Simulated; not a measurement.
Consider the formal exchange of groups at the Se–Si bond: `CO[SiH](F)[SeH]` + `[F][InH2]` → `[F][InH][SeH]` + `CO[SiH2]F`.

Computed with an electronic-structure code on PBE0-D4/def2-TZVP structures; ΔE is electronic, products minus reactants. CBS: MP2 limit from def2 TZ/QZ plus the TZ coupled-cluster correction, frozen cores. DFT in def2-TZVPP. HSE06 is defined as in plane-wave codes. def2 core potentials past Kr. For In, Se outer-core shells are correlated without core-valence functions, which leaves a few kJ/mol of doubt a bond. Scalar relativity is left out up to krypton. One conformer a species, not always the lowest.

`CO[SiH](F)[SeH]`:

```xyz
10

C    -0.247    0.585   -1.425
O     0.529    0.707   -0.252
Si    0.132    0.156    1.220
F     1.402    0.472    2.116
Se   -0.352   -2.056    1.225
H    -1.138    1.219   -1.374
H     0.366    0.911   -2.266
H    -0.559   -0.450   -1.590
H    -1.041    0.840    1.805
H     0.907   -2.384    0.540
```

`[F][InH2]`:

```xyz
4

F    -0.930    0.037    1.502
In    0.102   -0.004   -0.165
H     1.742    0.330    0.145
H    -0.914   -0.363   -1.483
```

`[F][InH][SeH]`:

```xyz
5

F    -0.269   -0.265   -1.866
In    0.053    0.723   -0.211
Se    0.118   -0.882    1.678
H     0.222    2.408   -0.337
H    -0.125   -1.984    0.735
```

`CO[SiH2]F`:

Z-matrix (Å, degrees):
```
C
O 1 1.412
H 1 1.094 2 110.6
H 1 1.091 2 108.3 3 119.2
H 1 1.096 2 111.7 3 -121.3
Si 2 1.623 1 125.2 3 82.5
F 6 1.598 2 111.1 1 -70.1
H 6 1.474 2 106.8 1 172.1
H 6 1.483 2 110.6 1 47.2
```

```
       level  ΔE (kJ/mol)  difference from CCSD(T)/CBS
   revPBE-D4        -39.1                         12.4
     PBE0-D4        -44.6                          6.9
    HSE06-D4        -45.0                          6.5
    BHLYP-D4        -51.8                         -0.3
      B2PLYP        -54.3                         -2.8
    PBE-QIDH        -49.7                          1.8
         PBE        -47.2                          4.3
        BLYP        -55.9                         -4.4
     r2SCAN0        -47.9                          3.6
MP2/def2-SVP        -61.1                         -9.6
 CCSD(T)/CBS        -51.5                            0
```

Largest T1 diagnostic among the species: 0.016.

In def2-TZVPP, CCSD(T) changes the Hartree–Fock value by +12.0 kJ/mol (the triples alone add +1.0 kJ/mol) and MP2 changes it by +9.9 kJ/mol. Leaving LDA and LC-ωPBE aside and taking each functional with its dispersion term where it has one, the values, not all of them listed here, spread over 16.9 kJ/mol, from B2PLYP to B97M-V. LDA lies +8.7 kJ/mol from PBE without D4. At CCSD(T), def2-SVP lies −9.3 kJ/mol from the extrapolated value and def2-TZVPP +1.4 kJ/mol.

CCSD(T)/CBS has its own doubt, a few kJ/mol and more with outer-core shells, so smaller differences from it don't rank the levels.

Wall-clock times of runs on species here (4 to 10 atoms): HSE06-D4/def2-TZVPP single point, 0.9 s on 2 threads; PBE-D4/def2-TZVPP single point (4 runs), 0.9 to 3 s each on 2 to 4 threads; BHLYP-D4/def2-TZVPP single point (4 runs), 0.85 to 7 s each on 2 to 4 threads; CCSD(T)/def2-SVP single point (4 runs), 0.7 to 6 s each on 2 to 4 threads; PBE0-D4/def2-TZVP relaxation (4 runs), 6 to 39 s each on 2 to 4 threads; PBE0-D4/def2-TZVP vibrational analysis (4 runs), 18 s to 2.1 min each on 2 to 4 threads. They ran on AMD EPYC 7R13 or Intel Xeon Platinum 8488C (where recorded). Some hosts were shared with other jobs. The program was a development build.
